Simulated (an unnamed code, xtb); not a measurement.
One start relaxed at several levels (xtb for GFN2-xTB, else the unnamed code in def2-TZVP; the unnamed code runs restricted): C3H6Ge (intended: SMILES C#C[CH2][GeH3]), H5 moved onto Ge4.

```xyz
10

C     -0.5430     2.3638    -1.5585
C      0.0334     1.4715    -0.9884
C      0.7343     0.3887    -0.2969
Ge    -0.5339    -0.6357     0.7640
H      0.1928    -1.4070    -0.3807
H      1.5112     0.8168     0.3693
H      1.2138    -0.2776    -1.0431
H      0.2131    -1.7807     1.4940
H     -1.6188    -1.2348    -0.1669
H     -1.2029     0.2951     1.8073
```
Charge 0, spin multiplicity 1.

Bonds are judged by distance (1.2 times the sum of covalent radii, 1.32 for bridging hydrogen, 1.5 where pieces are held stiffly; atoms across a flat four-ring of two O, N, S or halogen bridges, and doubly bridged s-block atoms, are not joined).

```json
[
 {"level": "GFN2-xTB", "first stationary point": "minimum of the loosely bound pieces", "lowering from it (kcal/mol)": "0.0", "final structure": "complex of C3H2 + GeH4 (closest contact C···H 2.7 Å)", "point group": "C1", "C–C bonds (Å)": "1.263 to 1.332", "C–H bonds (Å)": "1.082", "Ge–H bonds (Å)": "1.481 to 1.490", "lowest mode (cm⁻¹)": "20", "rough cost (core-s, shared machine)": "-"},
 {"level": "PBE", "first stationary point": "very flat minimum (lowest mode 16 cm⁻¹; its symmetry is not resolved)", "lowering from it (kcal/mol)": "0.0", "final structure": "complex of C3H2 + GeH4 (closest contact H···H 2.9 Å)", "point group": "Cs", "C–C bonds (Å)": "1.292 to 1.331", "C–H bonds (Å)": "1.097", "Ge–H bonds (Å)": "1.542 to 1.550", "lowest mode (cm⁻¹)": "16", "rough cost (core-s, shared machine)": "800"},
 {"level": "PBE0", "first stationary point": "very flat minimum (lowest mode 13 cm⁻¹; its symmetry is not resolved)", "lowering from it (kcal/mol)": "0.0", "final structure": "complex of C3H2 + GeH4 (closest contact H···H 3.1 Å)", "point group": "C1", "C–C bonds (Å)": "1.281 to 1.320", "C–H bonds (Å)": "1.088", "Ge–H bonds (Å)": "1.533 to 1.539", "lowest mode (cm⁻¹)": "13", "rough cost (core-s, shared machine)": "1000"}
]
```

Distances between the pieces and their soft modes are only loosely converged.
GFN2-xTB: Another start of this set ends 88.5 kcal/mol lower at this level (the intended structure, SMILES C#C[CH2][GeH3]; Cs).
PBE: Another start of this set ends 84.6 kcal/mol lower at this level (the intended structure, SMILES C#C[CH2][GeH3]; Cs).
PBE0: Another start of this set ends 88.4 kcal/mol lower at this level (the intended structure, SMILES C#C[CH2][GeH3]; Cs).
